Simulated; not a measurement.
Reactions of AlGeH7Si (`[AlH2][SiH2][GeH3]`).

Calculated with an electronic-structure code (gas phase, PBE0-D4/def2-TZVP geometries, no zero-point term in ΔE). CCSD(T)/CBS is the MP2 limit (def2-TZVPP, def2-QZVPP) plus CCSD(T) − MP2 in def2-TZVPP, frozen cores. This one scheme is used for every species. Double bonds are as drawn, so ΔE can hold a change between cis and trans. Functionals use def2-TZVPP. Elements past krypton have def2 core potentials. For Ge, Sn outer-core shells are correlated without core-valence functions, which leaves a few kJ/mol of doubt a bond. Scalar relativity is left out up to krypton. Each species was taken in one conformer, which may not be the lowest. Close contacts that the SMILES don't draw, and that count in the energies: Al···Cl 2.59 Å in `C=C(Cl)[SiH2][AlH2]`; Al···Cl 2.52 Å in `C[SiH](Cl)[SiH2][AlH2]`.

```csv
reaction,MP2/CBS(def2) (kJ/mol),HF/CBS(def2) (kJ/mol),B2PLYP (kJ/mol)
`[AlH2][SiH2][GeH3]` + `BSC(=C)Cl` → `C=C(Cl)[SiH2][AlH2]` + `B[S][GeH3]`,-77,-82,-72
`[AlH2][SiH2][GeH3]` + `N/C(F)=C/[SiH3]` → `N[SiH2][GeH3]` + `F/[C]([AlH2])=C\[SiH3]`,-64,-59,-55
`[AlH2][SiH2][GeH3]` + `CB[SiH2]BC` → `C[BH][GeH3]` + `CB[SiH2][SiH2][AlH2]`,-4,18,7
`[AlH2][SiH2][GeH3]` + `C[SiH2][SiH](C)Cl` → `C[SiH](Cl)[SiH2][AlH2]` + `C[SiH2][GeH3]`,-28,-2,-20
`[AlH2][SiH2][GeH3]` + `CSC(N)F` → `F[SiH]([AlH2])[GeH3]` + `CSCN`,-164,-161,-153
`[AlH2][SiH2][GeH3]` + `OCN[SiH2]O` → `O[SiH2]N[SiH2][AlH2]` + `O[CH2][GeH3]`,-35,-40,-28
`[AlH2][SiH2][GeH3]` + `C[O][Sn]([NH2])([F])[F]` → `C[O][Sn]([F])([F])[GeH3]` + `N[SiH2][AlH2]`,-70,-77,-71
`[AlH2][SiH2][GeH3]` + `[OH][GeH3]` → `[GeH3][O][GeH3]` + `[AlH2][SiH3]`,-5,-31,-9
`[AlH2][SiH2][GeH3]` + `BOCO` → `O[SiH2][GeH3]` + `BO[CH2][AlH2]`,-110,-100,-100
`[AlH2][SiH2][GeH3]` + PH₃ → `[AlH2][SiH2]P` + GeH₄,3,2,5
```

**Question.** Give the CCSD(T)/CBS values in the same order. (Best estimate.)

**Answer.** The calculation gave: -75, -58, -2, -25, -156, -29, -64, -3, -97, 5 kJ/mol.

Largest T1 diagnostic: 0.014, for `BO[CH2][AlH2]`.

Wall-clock times of runs on species here (4 to 15 atoms): PBE0-D4/def2-TZVPP single point (31 runs), 0.4 to 7 s each on 2 to 4 threads, plus one NVIDIA H100 GPU for 2 of the runs; PBE0-D4/def2-TZVP vibrational analysis (22 runs), 8.5 s to 5.3 min each on 2 to 4 threads, plus one NVIDIA H100 GPU for 2 of the runs. They ran on various AMD EPYC, Arm Neoverse and Intel Xeon processors (where recorded). Some hosts and some GPUs were shared, so the times are rough. The program was a development build.
